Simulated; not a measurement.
Question: The mean radii <r> (bohr) of the occupied orbitals of an atom or ion are listed with their occupations. Calculated with a radial shooting solver on a logarithmic mesh with Libxc functionals: scalar-relativistic Kohn-Sham, LDA (Slater exchange, Perdew-Wang correlation), spin-polarised, spherical densities, finite nucleus; Fermi nuclear charge, rms radius of each element as measured or else 0.836 A^(1/3) + 0.57 fm.

| orbital | occ. | <r> |
|---|---|---|
| 1s down | 1 | 0.01367 |
| 1s up | 1 | 0.01367 |
| 2s up | 1 | 0.05736 |
| 2s down | 1 | 0.05736 |
| 2p up | 3 | 0.05341 |
| 2p down | 3 | 0.05341 |
| 3s up | 1 | 0.1480 |
| 3s down | 1 | 0.1480 |
| 3p up | 3 | 0.1522 |
| 3p down | 3 | 0.1522 |
| 3d up | 5 | 0.1384 |
| 3d down | 5 | 0.1384 |
| 4s up | 1 | 0.3205 |
| 4s down | 1 | 0.3206 |
| 4p up | 3 | 0.3452 |
| 4p down | 3 | 0.3452 |
| 4d up | 5 | 0.3582 |
| 4d down | 5 | 0.3582 |
| 4f up | 7 | 0.3547 |
| 4f down | 7 | 0.3546 |
| 5s up | 1 | 0.6674 |
| 5s down | 1 | 0.6666 |
| 5p up | 3 | 0.7517 |
| 5p down | 3 | 0.7506 |
| 5d up | 5 | 0.8844 |
| 5d down | 5 | 0.8828 |
| 6s up | 1 | 1.466 |
| 6s down | 1 | 1.472 |
| 6p up | 3 | 1.800 |
| 6p down | 3 | 1.817 |
| 5f up | 3 | 1.446 |
| 7s up | 1 | 3.641 |
| 7s down | 1 | 3.699 |

Name the element and its charge. Open shells, if any, are filled with parallel spins first.

Answer: Z = 92, uranium, charge +1: U+ in [Rn] 5f3 7s2. The 1s radius gives Z: for a bare nucleus <r> = (2 gamma + 1)/(2Z) with gamma = sqrt(1 - (Z/c)^2), 0.01349 bohr for Z = 92, and screening makes it slightly larger (0.01367 here). The occupations add up to 91, and the charge is Z minus that.

Cost: the run behind this took 0.34 s of wall time on one thread (processor not recorded).
